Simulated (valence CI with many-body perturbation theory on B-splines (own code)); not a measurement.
Results of a calculation; reference values are marked as such.
# Energy levels of Rg71+

Level of theory: valence CI with perturbative core correlation (CI+MBPT): four valence electrons over a frozen Dirac-Fock core [Kr], radial functions for each j: 9 s, 9 p, 10 d, 8 f, 5 g, 3 h, 1 i, with the one-electron correlation potential Σ1 (screened to all orders), the two-electron term Σ2, the three-electron term Σ3, Breit, model QED; selected single and double excitations, second order for the rest (own B-spline code, finite nucleus).

The last digits are not significant, and no measured levels were compared; by estimate large intervals hold to a few tenths of a per cent, small ones and those within an open d or f shell to about a per cent. The list stops below the first excitations out of the core. Only levels of the ground parity were solved; by the run's estimate the other parity begins above the list, which can be wrong where configurations are misplaced. The start configuration was taken from a lighter ion of the sequence.

Levels 1 to 5 of 5, with energies above the lowest level, (4d3/2^4) J=0. "Leading %" is the weight of the configuration and term that name the level; weights of strongly mixed levels are sums over their largest components and can fall short. In the jj column 3d3/2^4 stands for four electrons in 3d with j = 3/2.

```
No.  Configuration  Term  J  E (eV)  Leading %  Second component             Leading jj      g
  1            4d4    3P  0    0.00         62       21 % 4d4 5D        4d3/2^4 (100 %)       
  2            4d4    5D  1  145.15         51       49 % 4d4 3P  4d3/2^3 4d5/2 (100 %)  1.489
  3            4d4    1G  4  153.73         28       27 % 4d4 3F  4d3/2^3 4d5/2 (100 %)  1.043
  4            4d4    1D  2  156.64         22       21 % 4d4 3D   4d3/2^3 4d5/2 (99 %)  1.160
  5            4d4    3F  3  158.51         32       20 % 4d4 3G  4d3/2^3 4d5/2 (100 %)  1.079
```

The ionisation energy to 4d3 2D_3/2 of the next ion comes out as 5445.5 eV. All 5 levels together are meant to be complete up to 249.23 eV.

Cost: the calculation behind this needed 76 s on one thread of Arm Neoverse V1. The host was shared, so the time is rough.
